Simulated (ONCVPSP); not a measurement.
Cutoff test, At (Z = 85), ONCV

ONCVPSP 4.0.1 input, shortened (lines: element, Z, core and valence counts, functional; n l f; lmax; l rc ep ncon nbas qcut; lloc lpopt rc5 dvloc0; l nproj debl; icmod fcfact rcfact), LDA (Perdew-Zunger), scalar-relativistic:

```
  At 85.00   11    4        3      upf
    1    0    2.00
    2    0    2.00
    2    1    6.00
    3    0    2.00
    3    1    6.00
    3    2   10.00
    4    0    2.00
    4    1    6.00
    4    2   10.00
    4    3   14.00
    5    0    2.00
    5    1    6.00
    5    2   10.00
    6    0    2.00
    6    1    3.00
    2
    0    1.80    0.00    4    7    3.40
    1    1.30    0.00    4    7   11.10
    2    1.90    0.00    3    8    9.40
    4    5    0.95    2.00
    0    2    0.60
    1    2    3.20
    2    1    3.60
    3    4.00    1.35
```

In the s channel the program set the typed energies aside and used -1.382, 0.250 Ha.

Task: For each optimised wave give the share of its norm inside rc, the residual kinetic energy above qcut (Ha) and the cutoffs (Ha) for errors of 10, 1, 0.1 and 0.01 mHa per electron.

Result:

| wave | norm inside rc | residual KE | 10 mHa | 1 mHa | 0.1 mHa | 0.01 mHa |
| --- | --- | --- | --- | --- | --- | --- |
| 6s | 0.478 | 1.5e-02 | 6.6 | 26.8 | 35.1 | 40.1 |
| s projector 2 | 0.060 | 9.0e-03 | 5.7 | 14.8 | 46.9 | 56.4 |
| 5p | 0.910 | 1.2e-06 | 32.6 | 43.1 | 50.7 | 56.0 |
| 6p | 0.065 | 2.2e-06 | 24.9 | 41.0 | 50.6 | 57.1 |
| 5d | 0.954 | 7.1e-09 | 22.7 | 28.1 | 32.5 | 36.1 |

The occupied waves need 43 Ha and 51 Ha for 1 and 0.1 mHa. Note: ghosts flagged at negative energy: s at -372.1 eV; GHOST(+) flagged for s at 83.1 eV. A true bound ghost makes a file unfit for plane-wave use.

The ONCVPSP run behind this needed 4 s of wall time on one thread (processor not recorded).
